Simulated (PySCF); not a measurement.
The multiplicity was assumed; other spin states weren't computed. The geometry has D3h symmetry (within 0.05 Å) and had no frequency check at the DFT level, so a distortion to lower symmetry isn't ruled out.

B3LYP has the VWN-RPA correlation part, as in Gaussian. Delta-SCF ions had no search for a lower state. Excitations are Tamm–Dancoff values on a coarser integration grid. The basis has no diffuse functions, so Rydberg states are missing or too high.

**Al9N9 cluster started as three stacked hexagons (charge 0, multiplicity 1)**

The numbers are results of B3LYP-D3(BJ)/def2-SVP // PBE0-D3(BJ)/def2-SVP in PySCF, not measurements.

```yaml
HOMO: -6.12 eV
dipole_moment: 0.00 D
LUMO: -2.67 eV
HOMO–LUMO gap: 3.45 eV
S1 excitation (TDA): 2.68 eV
S1 oscillator strength: 0.007
T1 excitation (TDA): 2.53 eV
S1–T1 gap (TDA): 0.15 eV
vertical ionisation energy (Delta-SCF): 7.60 eV
vertical electron affinity (Delta-SCF): 1.37 eV
total_energy: -2674.4389 Ha
cost: around 40 core-minutes (rough)
```

Bonds (Å): Al1–N2 1.819, Al1–N6 1.819, Al1–N7 1.845, Al1–Al8 2.559, Al1–Al12 2.559, N2–Al3 1.819, N2–Al8 1.935, Al3–N4 1.819, Al3–Al8 2.559, Al3–N9 1.844, Al3–Al10 2.560, N4–Al5 1.819, N4–Al10 1.935, Al5–N6 1.819, Al5–Al10 2.560, Al5–N11 1.844, Al5–Al12 2.559, N6–Al12 1.935, N7–Al8 1.978, N7–Al12 1.978, N7–Al13 1.845, Al8–N9 1.978, Al8–Al13 2.559, Al8–N14 1.935, Al8–Al15 2.559, N9–Al10 1.978, N9–Al15 1.844, Al10–N11 1.978, Al10–Al15 2.560, Al10–N16 1.935, Al10–Al17 2.560, N11–Al12 1.978, N11–Al17 1.844, Al12–Al13 2.559, Al12–Al17 2.559, Al12–N18 1.935, Al13–N14 1.819, Al13–N18 1.819, N14–Al15 1.819, Al15–N16 1.819, N16–Al17 1.819, Al17–N18 1.819. Bond angles (°): N2–Al1–N6 132.7, N2–Al1–N7 98.2, N2–Al1–Al8 49.0, N2–Al1–Al12 122.0, N6–Al1–N7 98.2, N6–Al1–Al8 122.0, N6–Al1–Al12 49.0, N7–Al1–Al8 50.2, N7–Al1–Al12 50.2, Al8–Al1–Al12 80.8, Al1–N2–Al3 106.3, Al1–N2–Al8 85.9, Al3–N2–Al8 85.9, N2–Al3–N4 132.7, N2–Al3–Al8 49.0, N2–Al3–N9 98.2, N2–Al3–Al10 122.1, N4–Al3–Al8 122.1, N4–Al3–N9 98.2, N4–Al3–Al10 49.0, Al8–Al3–N9 50.2, Al8–Al3–Al10 80.8, N9–Al3–Al10 50.2, Al3–N4–Al5 106.3, Al3–N4–Al10 85.9, Al5–N4–Al10 85.9, N4–Al5–N6 132.7, N4–Al5–Al10 49.0, N4–Al5–N11 98.2, N4–Al5–Al12 122.1, N6–Al5–Al10 122.1, N6–Al5–N11 98.2, N6–Al5–Al12 49.0, Al10–Al5–N11 50.2, Al10–Al5–Al12 80.8, N11–Al5–Al12 50.2, Al1–N6–Al5 106.3, Al1–N6–Al12 85.9, Al5–N6–Al12 85.9, Al1–N7–Al8 84.0, Al1–N7–Al12 84.0, Al1–N7–Al13 157.9, Al8–N7–Al12 114.0, Al8–N7–Al13 84.0, Al12–N7–Al13 84.0, Al1–Al8–N2 45.1, Al1–Al8–Al3 69.3, Al1–Al8–N7 45.8, Al1–Al8–N9 108.4, Al1–Al8–Al13 90.0, Al1–Al8–N14 135.2, Al1–Al8–Al15 130.3, N2–Al8–Al3 45.1, N2–Al8–N7 90.1, N2–Al8–N9 90.1, N2–Al8–Al13 135.2, N2–Al8–N14 179.5, N2–Al8–Al15 135.2, Al3–Al8–N7 108.4, Al3–Al8–N9 45.8, Al3–Al8–Al13 130.3, Al3–Al8–N14 135.2, Al3–Al8–Al15 90.0, N7–Al8–N9 126.0, N7–Al8–Al13 45.8, N7–Al8–N14 90.1, N7–Al8–Al15 108.4, N9–Al8–Al13 108.4, N9–Al8–N14 90.1, N9–Al8–Al15 45.8, Al13–Al8–N14 45.1, Al13–Al8–Al15 69.3, N14–Al8–Al15 45.1, Al3–N9–Al8 84.0, Al3–N9–Al10 84.0, Al3–N9–Al15 157.9, Al8–N9–Al10 114.0, Al8–N9–Al15 84.0, Al10–N9–Al15 84.0, Al3–Al10–N4 45.1, Al3–Al10–Al5 69.3, Al3–Al10–N9 45.8, Al3–Al10–N11 108.4, Al3–Al10–Al15 90.0, Al3–Al10–N16 135.2, Al3–Al10–Al17 130.3, N4–Al10–Al5 45.1, N4–Al10–N9 90.1, N4–Al10–N11 90.1, N4–Al10–Al15 135.2, N4–Al10–N16 179.5, N4–Al10–Al17 135.2, Al5–Al10–N9 108.4, Al5–Al10–N11 45.8, Al5–Al10–Al15 130.3, Al5–Al10–N16 135.2, Al5–Al10–Al17 90.0, N9–Al10–N11 126.0, N9–Al10–Al15 45.8, N9–Al10–N16 90.1, N9–Al10–Al17 108.4, N11–Al10–Al15 108.4, N11–Al10–N16 90.1, N11–Al10–Al17 45.8, Al15–Al10–N16 45.1, Al15–Al10–Al17 69.3, N16–Al10–Al17 45.1, Al5–N11–Al10 84.0, Al5–N11–Al12 84.0, Al5–N11–Al17 157.9, Al10–N11–Al12 114.0, Al10–N11–Al17 84.0, Al12–N11–Al17 84.0, Al1–Al12–Al5 69.3, Al1–Al12–N6 45.1, Al1–Al12–N7 45.8, Al1–Al12–N11 108.4, Al1–Al12–Al13 90.0, Al1–Al12–Al17 130.3, Al1–Al12–N18 135.2, Al5–Al12–N6 45.1, Al5–Al12–N7 108.4, Al5–Al12–N11 45.8, Al5–Al12–Al13 130.3, Al5–Al12–Al17 90.0, Al5–Al12–N18 135.2, N6–Al12–N7 90.1, N6–Al12–N11 90.1, N6–Al12–Al13 135.2, N6–Al12–Al17 135.2, N6–Al12–N18 179.5, N7–Al12–N11 126.0, N7–Al12–Al13 45.8, N7–Al12–Al17 108.4, N7–Al12–N18 90.1, N11–Al12–Al13 108.4, N11–Al12–Al17 45.8, N11–Al12–N18 90.1, Al13–Al12–Al17 69.3, Al13–Al12–N18 45.1, Al17–Al12–N18 45.1, N7–Al13–Al8 50.2, N7–Al13–Al12 50.2, N7–Al13–N14 98.2, N7–Al13–N18 98.2, Al8–Al13–Al12 80.8, Al8–Al13–N14 49.0, Al8–Al13–N18 122.0, Al12–Al13–N14 122.0, Al12–Al13–N18 49.0, N14–Al13–N18 132.7, Al8–N14–Al13 85.9, Al8–N14–Al15 85.9, Al13–N14–Al15 106.3, Al8–Al15–N9 50.2, Al8–Al15–Al10 80.8, Al8–Al15–N14 49.0, Al8–Al15–N16 122.1, N9–Al15–Al10 50.2, N9–Al15–N14 98.2, N9–Al15–N16 98.2, Al10–Al15–N14 122.1, Al10–Al15–N16 49.0, N14–Al15–N16 132.7, Al10–N16–Al15 85.9, Al10–N16–Al17 85.9, Al15–N16–Al17 106.3, Al10–Al17–N11 50.2, Al10–Al17–Al12 80.8, Al10–Al17–N16 49.0, Al10–Al17–N18 122.1, N11–Al17–Al12 50.2, N11–Al17–N16 98.2, N11–Al17–N18 98.2, Al12–Al17–N16 122.1, Al12–Al17–N18 49.0, N16–Al17–N18 132.7, Al12–N18–Al13 85.9, Al12–N18–Al17 85.9, Al13–N18–Al17 106.3.
Charge 0, spin multiplicity 1.
